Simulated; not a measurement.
A set of 12 reactions (substitution), with CCSD(T)/CBS values in kJ/mol:

| reaction | ΔE |
| --- | --- |
| `C#CCC` + `[CH3][GeH]([OH])[F]` → `CC[O][GeH]([CH3])[F]` + `C#C` | 62.3 |
| `CC(Cl)CCCl` + HCl → `ClCCCl` + `CCCl` | 33.9 |
| `S[CH2][SbH2]` + `N=CBO` → `OB/C=N/CS` + `[SbH3]` | 33.1 |
| `CCCSC` + `N=CCO` → `COCC=N` + `CCSC` | 61.6 |
| `C[NH][SnH2][CH]=O` + `CCS` → `CCSC=O` + `C[NH][SnH3]` | -46.3 |
| `CO[SiH](F)S[SiH2]Cl` + `NB(N)O` → `CNB(N)O` + `O[SiH](F)S[SiH2]Cl` | -19.5 |
| `CC(C)(C)C[SiH3]` + `BNCC` → `BN(CC)C(C)(C)C` + `C[SiH3]` | 17.8 |
| `CCCSCC` + `OCF` → `CCCOCF` + `CCS` | 33.2 |
| `CC(C)N` + `N[SiH3]` → `CC(N)N[SiH3]` + CH₄ | 10.4 |
| `CCCCCCC` + `[NH2][SnH3]` → `CC[NH][SnH3]` + `CCCCC` | 34.2 |
| `CC(C)N` + `[NH]=[Mo](=[NH])([NH2])[OH]` → `C[O][Mo](=[NH])(=[NH])[NH2]` + `CCN` | 63.4 |
| `CC(C)BO` + `[SiH3][CH]1[NH][AlH]1` → `C[N]1[AlH][CH]1[SiH3]` + `CCBO` | 18.3 |

Program: an electronic-structure code. Geometries: PBE0-D4/def2-TZVP. ΔE: electronic, gas phase. CBS: MP2 limit from def2 TZ/QZ plus the TZ coupled-cluster correction, frozen cores. This one scheme is used for every species. Functionals use def2-TZVPP. B3LYP here is the variant with VWN-RPA as its local correlation; programs differ in this. def2 core potentials past Kr. For Ge, Mo, Sb, Sn outer-core shells are correlated without core-valence functions, which leaves a few kJ/mol of doubt a bond. Scalar relativity is left out up to krypton. Each species was taken in one conformer, which may not be the lowest.

Give the mean, mean absolute and largest difference (level minus CCSD(T)/CBS, kJ/mol) for: PBE-D4, B3LYP-D4, ωB97M-V, PBE, r2SCAN, PBE0, B3LYP, HF/def2-TZVPP, SCS-MP2/def2-TZVPP, CCSD/def2-TZVPP, HF/def2-QZVPP, MP2/def2-QZVPP, SCS-MP2/def2-QZVPP, MP2/CBS(def2). (Best estimate.)

Computed: 
```tsv
level	mean	mean absolute	largest
PBE-D4	-4.7	6.3	-15.0
B3LYP-D4	-5.5	6.5	-13.1
ωB97M-V	-2.1	2.5	-8.1
PBE	-4.9	7.4	-14.7
r2SCAN	-4.4	5.8	-18.0
PBE0	-2.8	6.0	-13.1
B3LYP	-5.8	8.4	-16.8
HF/def2-TZVPP	-4.9	10.0	-19.6
SCS-MP2/def2-TZVPP	-1.5	2.1	-4.5
CCSD/def2-TZVPP	-1.5	2.5	-8.2
HF/def2-QZVPP	-4.8	10.2	-19.0
MP2/def2-QZVPP	1.7	3.3	7.4
SCS-MP2/def2-QZVPP	-0.3	1.5	2.7
MP2/CBS(def2)	2.5	3.9	9.2
```

The largest T1 diagnostic in the set is 0.022, for `[NH]=[Mo](=[NH])([NH2])[OH]` (customary mark 0.02).

CCSD(T)/CBS is a level of theory with its own doubt, and the functionals carry their triple-zeta basis error, so these figures describe this set and don't rank the functionals.

Wall-clock times of runs on species here (2 to 24 atoms): PBE-D4/def2-TZVPP single point (46 runs), 0.25 to 7 s each on 2 to 4 threads, plus one NVIDIA H100 GPU for 11 of the runs; B97M-V/def2-TZVPP single point (35 runs), 0.7 to 75 s each on 2 to 4 threads, plus one NVIDIA H100 GPU for 6 of the runs; MP2/def2-QZVPP single point (39 runs), 4.1 to 61 s each on 2 to 4 threads, plus one NVIDIA H100 GPU for 11 of the runs; PBE0-D4/def2-TZVP vibrational analysis (30 runs), 1.5 s to 4.7 min each on 2 to 4 threads, plus one NVIDIA H100 GPU for one of the runs. They ran on various AMD EPYC, Arm Neoverse and Intel Xeon processors (where recorded). Some hosts and some GPUs were shared with other jobs. The program was a development build.
